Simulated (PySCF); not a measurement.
**Correlation energy of At⁶⁸⁺ (astatine, charge +68)**

[Ne] 3s2 3p5, 2P determinant. Computed with PySCF 2.14 in an even-tempered Gaussian basis (17 s from 21 bohr⁻², ratio 2.5; 13 p from 27 bohr⁻², ratio 2.5; 4 d from 110 bohr⁻², ratio 2.7; 4 f from 160 bohr⁻², ratio 2.7), with scalar relativity by spin-free X2C-1e. Frozen: 1s2; 15 electrons correlated; the 20 highest virtual orbitals of each spin left out.

MP2 pair energies summed by pair of shells (mhartree):

```tsv
pair	energy	share (%)
2p-2p	-201.54	29.8
3p-3p	-143.22	21.2
2p-3p	-117.79	17.4
3s-3p	-65.99	9.8
2s-2p	-62.13	9.2
2p-3s	-32.22	4.8
2s-3p	-21.21	3.1
2s-2s	-12.32	1.8
3s-3s	-10.76	1.6
2s-3s	-8.02	1.2
```

Total MP2 correlation energy: -675.21 mhartree.

At this charge the one-electron X2C treatment keeps the bare 1/r₁₂, with no two-electron picture change or Breit term. The effect here is smaller than on the frozen 1s shell; and a scalar Hamiltonian misses the large spin-orbit splitting of the p shells, which matters for ns² → np² pairs.
